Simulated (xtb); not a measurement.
xtb input (GFN2-xTB):

```bash
xtb mol.xyz --gfn 2 --sp --chrg -1 --uhf 0
```
mol.xyz:
```
10

N     -2.19177987    -0.74232467    -0.67288477
C     -0.87384911    -0.29933315    -0.25580611
C     -0.61321089     1.01141080     0.10134544
S      1.08733458     1.04688191     0.44753425
C      1.39854886    -0.63719192     0.14256068
C      0.22094243    -1.22107817    -0.24383759
H     -2.78106730     0.08453494    -0.63798773
H     -2.57184274    -1.39091683     0.01293699
H      2.36996035    -1.10365921     0.23519661
H      0.13346778    -2.26664191    -0.52607518
```

End of the output:

```
     7   1 H    0.988 --     1 N    0.973
     8   1 H    0.992 --     1 N    0.971
     9   1 H    0.996 --     5 C    0.970
    10   1 H    0.996 --     6 C    0.962
 ---------------------------------------------------------------------------

Topologies differ in total number of bonds
Writing topology from bond orders to xtbtopo.mol

molecular dipole:
                 x           y           z       tot (Debye)
 q only:       -0.353      -0.323       0.036
   full:       -0.297      -1.241       0.129       3.260
molecular quadrupole (traceless):
                xx          xy          yy          xz          yz          zz
 q only:       -1.762      -1.655      -1.798      -2.835      -2.488       3.560
  q+dip:        0.718      -2.748      -3.060      -4.821      -3.998       2.342
   full:        0.570      -2.547      -3.470      -4.997      -4.426       2.900

           -------------------------------------------------
          | TOTAL ENERGY              -16.870332856240 Eh   |
          | GRADIENT NORM               0.030264740433 Eh/α |
          | HOMO-LUMO GAP               2.948494114371 eV   |
           -------------------------------------------------
Note: The following floating-point exceptions are signalling: IEEE_UNDERFLOW_FLAG IEEE_DENORMAL
normal termination of xtb

------------------------------------------------------------------------
------------------------------------------------------------------------
 total:
 SCF:
```
